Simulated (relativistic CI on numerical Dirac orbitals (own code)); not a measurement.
# No⁸⁵⁺: sensitivity of the levels to the model

Base calculation: Dirac-Coulomb-Breit CI, separate exchange-only KLI orbitals for each configuration, a model potential for QED, unscaled Slater integrals.

Configurations in the expansion (outside the closed core [Ne]): 3s²3p⁵, 3s²3p⁴3d, 3s3p⁶, 3s3p⁵3d, 3s3p⁴3d², 3p⁶3d, 3s²3p³3d4p, 3s²3p⁴4s, 3s²3p⁴4p, 3s3p⁴3d4s, 3p⁶4s, 3s²3p⁴4d, 3s²3p³3d4s, 3s²3p²3d²4s, 3s3p³3d²4s, 3s²3p²3d4s², 3s²3p²3d4s4p, 3s²3p²3d4s4d. Double excitations out of closed p, d and f shells are left out; levels of such configurations are missing from the list, as are those of other unlisted configurations, and high levels can miss mixing partners.

Variants: (1) P86 correlation estimate; (2) Breit term removed; (3) only the first 3 configurations. Shifts of the energy above 3s²3p⁵ ²P°3/2, in eV, for the lowest level and the first level of each name with at least 55 % of one term (blank where a level changes its place among those of its configuration and J or its character, or is not in the variant):

```tsv
Level	Base	Δ(1)	Δ(2)	Δ(3)
3s²3p⁵ ²P°3/2	0.00	0.00	0.00	0.00
3s²3p⁴3d ⁴F9/2	706.02	+0.46	+12.69	+0.60
3s²3p⁴3d ²P1/2	721.43	+0.46	+10.11	+2.03
3s²3p⁴3d ²D5/2	751.83	+0.46	+9.30	+1.05
3s²3p⁵ ²P°1/2	1750.40	0.00	+16.56	+1.57
3s3p⁶ ²S1/2	2065.79	+0.29	+8.94	+4.71
3s²3p⁴3d ⁴D1/2	2090.27	+0.42	+18.39	+3.01
3s²3p⁴3d ²G7/2	2111.67	+0.46	+24.13	+1.47
3s3p⁵3d ⁴P°1/2	2431.98	+0.60	+4.99	
3s²3p⁴3d ²G9/2	2459.78	+0.46	+30.78	+1.78
3s3p⁵3d ²P°1/2	2507.95	+0.60	+5.55	
3s3p⁵3d ²F°5/2	2509.28	+0.60	+7.18	
3s3p⁵3d ²D°3/2	2515.10	+0.60	+6.05	
3s3p⁵3d ⁴F°9/2	2782.74	+0.60	+15.86
```

At this charge energies of transitions that change n are usually good to better than 1 %, and those within a shell (Δn = 0) to a few per cent.

Ionisation energy from the two ground configurations alone: base 12597.7 eV; Breit term removed 12616.4 eV. The NIST ASD value (theoretical) is 12600 eV.

LS names give the leading component of a level, which can be under half, so a name can repeat, a term be missing and a line seem to break the LS rules.

Run times: 4 timed runs behind this took 0.12 to 2.2 s of wall time each, on one thread of Intel Xeon Platinum 8488C (Sapphire Rapids). The hosts were shared with other jobs, which can slow a run.
